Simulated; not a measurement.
Computed with an electronic-structure code on PBE0-D4/def2-TZVP structures; ΔE is electronic, products minus reactants. CCSD(T)/CBS is the MP2 limit (def2-TZVPP, def2-QZVPP) plus CCSD(T) − MP2 in def2-TZVPP, frozen cores. Functionals use def2-TZVPP. B3LYP here is the variant with VWN-RPA as its local correlation; programs differ in this. Elements past krypton have def2 core potentials. For Sn outer-core shells are correlated without core-valence functions, which leaves a few kJ/mol of doubt a bond. One conformer a species, not always the lowest.

`FB1CO1` + `C=[CH][SnH2][CH3]` → `B1CO1` + `C=[CH][SnH]([CH3])[F]`  (redistribution)

`FB1CO1`:

Z-matrix (Å, degrees):
```
C
B 1 1.500
O 1 1.531 2 51.8
H 1 1.086 2 122.6 3 -93.7
H 1 1.086 2 122.6 3 93.7
F 2 1.306 1 156.9 3 180.0
```

`C=[CH][SnH2][CH3]`:

Cartesian coordinates in Å:
```
C -1.156 -1.278 -1.090
C -1.129 0.049 -1.134
Sn 0.167 1.206 0.097
C 1.301 -0.136 1.316
H -0.517 -1.851 -0.422
H -1.821 -1.863 -1.722
H -1.795 0.560 -1.826
H 1.207 2.151 -0.883
H -0.756 2.271 1.072
H 1.890 -0.806 0.689
H 0.633 -0.729 1.941
H 1.977 0.426 1.961
```

`B1CO1`:

```xyz
6

B    -0.846    0.176    0.097
C     0.619   -0.192    0.095
O    -0.172    0.429   -1.018
H    -1.954    0.305    0.490
H     0.967   -1.191   -0.148
H     1.385    0.473    0.483
```

`C=[CH][SnH]([CH3])[F]`:

Cartesian coordinates in Å:
```
C -0.199 1.392 1.546
C 0.226 1.582 0.302
Sn 0.448 -0.028 -1.054
C -0.254 -1.867 -0.252
F -0.756 0.366 -2.518
H -0.313 2.216 2.247
H -0.460 0.410 1.930
H 0.468 2.589 -0.028
H 1.975 -0.097 -1.817
H -1.259 -1.731 0.145
H -0.282 -2.615 -1.045
H 0.405 -2.217 0.543
```

CCSD(T)/CBS gives +0.46 eV.

(1) Another level gave +0.50 eV. Which?
A. B97M-V/def2-TZVPP
B. B3LYP/def2-TZVPP
C. BLYP/def2-TZVPP
D. LDA (SPW92)/def2-TZVPP

Largest T1 diagnostic among the species: 0.016.

## Answers

(1) B. B3LYP 0.50, B97M-V 0.58, BLYP 0.44, LDA (SPW92) 0.69 eV.

Leaving LDA and LC-ωPBE aside and taking each functional with its dispersion term where it has one, the values, not all of them listed here, spread over 0.13 eV, from BLYP-D4 to B97M-V. LDA lies +0.19 eV from PBE without D4. From PBE to PBE0 (25 % exact exchange), in def2-TZVPP and without D4, ΔE moves by +0.05 eV.

CCSD(T)/CBS has its own doubt, a few kJ/mol and more with outer-core shells, so smaller differences from it don't rank the levels.

Wall times of runs on species here (6 to 12 atoms): BLYP-D4/def2-TZVPP single point (4 runs), 0.85 to 1.5 s each; LC-wPBE/def2-TZVPP single point (3 runs), 1.1 to 2 s each; B97M-V/def2-TZVPP single point (4 runs), 2.6 to 4.5 s each; MP2/def2-QZVPP single point (4 runs), 5.5 to 16 s each; CCSD(T)/def2-TZVPP single point (4 runs), 7.5 to 98 s each; PBE0-D4/def2-TZVP vibrational analysis (4 runs), 24 s to 1.9 min each. They ran on 2 to 4 threads of various AMD EPYC, Arm Neoverse and Intel Xeon processors. The hosts were shared, and the program was a development build.
